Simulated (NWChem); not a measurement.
```tsv
	SMILES	formula	geometry optimised at
A	[Be]([Cl])[Cl]	BeCl2	PBE-D3(BJ)/def2-SVP
B	[SeH2]	H2Se	PBE0-D3(BJ)/def2-TZVP
C	O=[SiH2]	SiH2O	PBE-D3(BJ)/def2-SVP
D	[Mg]=[O]	MgO	PBE-D3(BJ)/def2-SVP
```

Rank by vertical ionisation energy (ΔSCF), lowest first, as NWChem gives it at PBE/def2-TZVP.

D (8.10 eV), B (9.77 eV), C (10.64 eV), A (11.45 eV)
